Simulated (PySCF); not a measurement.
Geometries of 2 isomers of C6H4F2, from PySCF 2.14.0, PBE0-D3(BJ)/def2-SVP geometry optimisation, gas phase. One conformer each, no zero-point energy, no frequencies.

Question: Which isomer lies lower at this level?
A.
```xyz
12
angstrom
F     -2.169    0.113   -1.619
C     -1.102    0.058   -0.823
C     -0.698    1.204   -0.147
C      0.418    1.145    0.685
C      1.101   -0.058    0.822
F      2.168   -0.112    1.619
C      0.698   -1.204    0.147
C     -0.418   -1.145   -0.685
H     -1.260    2.130   -0.278
H      0.766    2.023    1.231
H      1.260   -2.131    0.279
H     -0.766   -2.023   -1.231
```
B.
```xyz
12
angstrom
F     -1.507    2.218   -0.019
C     -0.742    1.132   -0.010
C      0.641    1.241   -0.017
C      1.425    0.087   -0.007
C      0.821   -1.168    0.010
C     -0.570   -1.275    0.017
C     -1.347   -0.126    0.007
F     -2.673   -0.206    0.014
H      1.084    2.239   -0.030
H      2.513    0.175   -0.012
H      1.431   -2.073    0.017
H     -1.074   -2.244    0.029
```

Answer: A. That is `FC1=CC=C(F)C=C1`, 3.2 kcal/mol below the other.

| SMILES | atoms numbered as above | E (Eh) | relative (kcal/mol) | relative (kJ/mol) | dipole (D) |
| --- | --- | --- | --- | --- | --- |
| Fc1ccc(F)cc1 | [F:1][c:2]1[cH:3][cH:4][c:5]([F:6])[cH:7][cH:8]1 | -429.95204 | 0.0 | 0.0 | 0.00 |
| Fc1ccccc1F | [F:1][c:2]1[cH:3][cH:4][cH:5][cH:6][c:7]1[F:8] | -429.94686 | 3.2 | 13.6 | 2.27 |

Time and hardware: of two timed runs behind this (PBE0-D3(BJ)/def2-SVP geometry optimisation; inputs of 12 atoms), the shorter took 50 s of wall time and the longer 52 s, on one thread of Intel Xeon at 2.3 GHz (where recorded). Some hosts were shared, so the times are rough.
